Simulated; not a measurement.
The numbers below are computed, except where a source is named.
Sg, configuration [Rn] 5f14 6d4 7s2. Level of theory: Dirac Kohn-Sham, exchange-only PBE, spin-unpolarised, spherical densities, finite nucleus; open shells fill j = l - 1/2 first; Fermi nuclear charge, rms radius 5.97 fm (estimated from 0.836 A^(1/3) + 0.57 fm) (a radial shooting solver on a logarithmic mesh with Libxc functionals).

X-ray form factor f0, the Fourier transform of the density (f0(0) = 106):

sin(theta)/lambda (1/angstrom),f0 (electrons)
0.05,104.471
0.1,100.650
0.15,95.849
0.2,90.849
0.25,85.930
0.3,81.185
0.4,72.424
0.5,64.854
0.6,58.508
0.8,48.818
1,41.893
1.25,35.520
1.5,30.525
2,22.695

Timing: the run behind this needed 0.31 s on one thread (processor not recorded).
